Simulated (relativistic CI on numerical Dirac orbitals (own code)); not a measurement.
## Slater and spin-orbit integrals, Fl62+

Method of calculation: Dirac-Coulomb-Breit CI, KLI orbitals optimised for each configuration, model QED, unscaled Slater integrals (own radial code, finite nucleus).

Slater integrals F^k, G^k are unscaled and averaged over j, outside the closed core [Ar] 3d10 4p6 4d10; ζ comes from projecting the Hamiltonian with its Breit term on Σ l·s of the shell.

- 4s2 4f6: F^2(4f,4f) = 480740, F^4(4f,4f) = 315950, F^6(4f,4f) = 231930, ζ(4f) = 108740 cm⁻¹; <r>(4f) = 0.2223, <r^2>(4f) = 0.05598 (bohr units).
- 4s2 4f5 5s: F^2(4f,4f) = 482980, F^4(4f,4f) = 317510, F^6(4f,4f) = 233100, ζ(4f) = 109950, G^3(4f,5s) = 68623 cm⁻¹; <r>(4f) = 0.2214, <r^2>(4f) = 0.05553, <r>(5s) = 0.3808, <r^2>(5s) = 0.1625 (bohr units).
- 4s2 4f4 5s2: F^2(4f,4f) = 485330, F^4(4f,4f) = 319140, F^6(4f,4f) = 234330, ζ(4f) = 111160 cm⁻¹; <r>(4f) = 0.2205, <r^2>(4f) = 0.05505 (bohr units).

Averages of the first 7 configurations, taken without configuration mixing, which lowers the lowest level and can move excited configurations by several eV; other configurations of the list can lie among them:

| Configuration | Parity | States | Average energy above the lowest level (eV) |
| --- | --- | --- | --- |
| 4s2 4f6 | even | 3003 | 179.6 |
| 4s2 4f5 5s | odd | 4004 | 844.3 |
| 4s2 4f4 5s2 | even | 1001 | 1528.6 |
| 4s 4f7 | odd | 6864 | 2368.6 |
| 4s2 4f5 6s | odd | 4004 | 2078.5 |
| 4f8 | even | 3003 | 4563.0 |
| 4f6 5s2 | even | 3003 | 5917.5 |

The run behind this took 1.3 s of wall time on one thread (processor not recorded).
